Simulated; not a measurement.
The numbers below are computed, except where a source is named.
Species: Pb4+. Configuration: [Xe] 4f14 5d10.

Level of theory: Dirac Kohn-Sham, PBE, spin-unpolarised, spherical densities, finite nucleus; Fermi nuclear charge, rms radius 5.5012 fm (a radial shooting solver on a logarithmic mesh with Libxc functionals).

Energy parts (hartree):
| part | energy |
|---|---|
| total | -20919.1348 |
| kinetic | 24324.3821 |
| electron-nucleus | -52806.1313 |
| Hartree | 7951.6083 |
| exchange-correlation | -388.9939 |

Orbitals (lengths in bohr, moments of r in powers of bohr; <r^-3> diverges for s and p1/2; r(max) is where P^2 peaks):
[
 {"orbital": "1s1/2", "occ.": "2", "eigenvalue (hartree)": "-3232.445", "<r^4>": "3.540e-07", "<r>": "0.01606", "r(max)": "0.009845", "<r^-3>": "-", "small-component weight": "9.78e-02"},
 {"orbital": "2s1/2", "occ.": "2", "eigenvalue (hartree)": "-578.9517", "<r^4>": "0.00005073", "<r>": "0.06692", "r(max)": "0.05739", "<r^-3>": "-", "small-component weight": "2.26e-02"},
 {"orbital": "2p1/2", "occ.": "2", "eigenvalue (hartree)": "-556.2961", "<r^4>": "0.00002987", "<r>": "0.05488", "r(max)": "0.04198", "<r^-3>": "-", "small-component weight": "2.27e-02"},
 {"orbital": "2p3/2", "occ.": "4", "eigenvalue (hartree)": "-475.8407", "<r^4>": "0.00004820", "<r>": "0.06380", "r(max)": "0.04970", "<r^-3>": "23390", "small-component weight": "1.99e-02"},
 {"orbital": "3s1/2", "occ.": "2", "eigenvalue (hartree)": "-140.1215", "<r^4>": "0.001831", "<r>": "0.1740", "r(max)": "0.1615", "<r^-3>": "-", "small-component weight": "7.59e-03"},
 {"orbital": "3p1/2", "occ.": "2", "eigenvalue (hartree)": "-129.8384", "<r^4>": "0.001585", "<r>": "0.1644", "r(max)": "0.1504", "<r^-3>": "-", "small-component weight": "7.54e-03"},
 {"orbital": "3p3/2", "occ.": "4", "eigenvalue (hartree)": "-111.8881", "<r^4>": "0.002253", "<r>": "0.1807", "r(max)": "0.1660", "<r^-3>": "5523", "small-component weight": "6.75e-03"},
 {"orbital": "3d3/2", "occ.": "4", "eigenvalue (hartree)": "-94.89135", "<r^4>": "0.001477", "<r>": "0.1570", "r(max)": "0.1289", "<r^-3>": "969.3", "small-component weight": "6.63e-03"},
 {"orbital": "3d5/2", "occ.": "6", "eigenvalue (hartree)": "-91.07096", "<r^4>": "0.001640", "<r>": "0.1619", "r(max)": "0.1331", "<r^-3>": "791.2", "small-component weight": "6.42e-03"},
 {"orbital": "4s1/2", "occ.": "2", "eigenvalue (hartree)": "-32.89891", "<r^4>": "0.04011", "<r>": "0.3842", "r(max)": "0.3629", "<r^-3>": "-", "small-component weight": "2.61e-03"},
 {"orbital": "4p1/2", "occ.": "2", "eigenvalue (hartree)": "-28.43692", "<r^4>": "0.04228", "<r>": "0.3853", "r(max)": "0.3603", "<r^-3>": "-", "small-component weight": "2.52e-03"},
 {"orbital": "4p3/2", "occ.": "4", "eigenvalue (hartree)": "-24.04283", "<r^4>": "0.05917", "<r>": "0.4198", "r(max)": "0.3919", "<r^-3>": "1358", "small-component weight": "2.21e-03"},
 {"orbital": "4d3/2", "occ.": "4", "eigenvalue (hartree)": "-16.75179", "<r^4>": "0.06831", "<r>": "0.4245", "r(max)": "0.3832", "<r^-3>": "216.3", "small-component weight": "2.01e-03"},
 {"orbital": "4d5/2", "occ.": "6", "eigenvalue (hartree)": "-15.93146", "<r^4>": "0.07549", "<r>": "0.4356", "r(max)": "0.3928", "<r^-3>": "172.4", "small-component weight": "1.93e-03"},
 {"orbital": "4f5/2", "occ.": "6", "eigenvalue (hartree)": "-6.49445", "<r^4>": "0.1157", "<r>": "0.4507", "r(max)": "0.3477", "<r^-3>": "37.89", "small-component weight": "1.57e-03"},
 {"orbital": "4f7/2", "occ.": "8", "eigenvalue (hartree)": "-6.30948", "<r^4>": "0.1224", "<r>": "0.4570", "r(max)": "0.3521", "<r^-3>": "35.90", "small-component weight": "1.54e-03"},
 {"orbital": "5s1/2", "occ.": "2", "eigenvalue (hartree)": "-6.79477", "<r^4>": "0.9601", "<r>": "0.8542", "r(max)": "0.7902", "<r^-3>": "-", "small-component weight": "7.02e-04"},
 {"orbital": "5p1/2", "occ.": "2", "eigenvalue (hartree)": "-5.27046", "<r^4>": "1.294", "<r>": "0.9117", "r(max)": "0.8284", "<r^-3>": "-", "small-component weight": "6.16e-04"},
 {"orbital": "5p3/2", "occ.": "4", "eigenvalue (hartree)": "-4.44748", "<r^4>": "1.890", "<r>": "1.001", "r(max)": "0.9052", "<r^-3>": "250.6", "small-component weight": "5.20e-04"},
 {"orbital": "5d3/2", "occ.": "4", "eigenvalue (hartree)": "-2.32492", "<r^4>": "5.011", "<r>": "1.237", "r(max)": "1.050", "<r^-3>": "27.05", "small-component weight": "3.40e-04"},
 {"orbital": "5d5/2", "occ.": "6", "eigenvalue (hartree)": "-2.22479", "<r^4>": "5.677", "<r>": "1.276", "r(max)": "1.081", "<r^-3>": "21.10", "small-component weight": "3.21e-04"},
 {"orbital": "6s1/2", "occ.": "0", "eigenvalue (hartree)": "-1.76281", "<r^4>": "29.71", "<r>": "2.026", "r(max)": "1.845", "<r^-3>": "-", "small-component weight": "1.40e-04"},
 {"orbital": "6p1/2", "occ.": "0", "eigenvalue (hartree)": "-1.39328", "<r^4>": "49.51", "<r>": "2.296", "r(max)": "2.080", "<r^-3>": "-", "small-component weight": "1.09e-04"},
 {"orbital": "6p3/2", "occ.": "0", "eigenvalue (hartree)": "-1.27353", "<r^4>": "67.16", "<r>": "2.487", "r(max)": "2.275", "<r^-3>": "37.34", "small-component weight": "9.54e-05"}
]

The highest occupied level is 5d5/2 at -60.540 eV. The electron density at the nucleus is 2.736e+06 e/bohr^3. Summed over all electrons, <r^2> = 34.00 bohr^2, which gives a Langevin (diamagnetic) susceptibility term of -26.9 x 10^-6 cm^3/mol. For comparison, the ionisation energy in NIST's Atomic Spectra Database is 68.8 eV (semi-empirical). In exact Kohn-Sham theory the highest level is minus the ionisation energy, but local and semilocal functionals leave it too shallow, through self-interaction and a potential that decays too fast; potentials with the right tail come closer. The density falls to 0.001 e/bohr^3 at r = 3.01 bohr.

Run on one thread of a shared host, so times are rough (AMD EPYC 7R43 64-Core Processor): 0.15 s of CPU time, 0.15 s wall, 14 iterations on 2228 mesh points.
